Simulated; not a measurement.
Q: Coulomb parameter of the 5d shell of the rhenium ion Re3+ in the model configuration [Xe] 4f14 5d2.5 6p1.5, as a second difference U = [E(n + 0.25) + E(n - 0.25) - 2 E(n)] / (0.25)^2 with all orbitals relaxed. "Bare": the charge of the atom changes with n. "Screened": the 6p shell takes up the change at fixed total charge, which measures U(5d,5d) + U(6p,6p) - 2 U(5d,6p). All-electron calculation, scalar-relativistic Kohn-Sham, LDA (Slater exchange, Perdew-Wang correlation), spin-unpolarised, spherical densities, point nucleus. Program: a radial shooting solver on a logarithmic mesh with Libxc functionals. Estimate both.

A: U(bare) = 12.601 eV, U(screened by 6p) = 2.047 eV, against the Slater integral F0(5d,5d) = 15.288 eV with frozen orbitals.

Run times: 5 timed runs behind this took 0.17 s of wall time each, on one thread (processor not recorded).
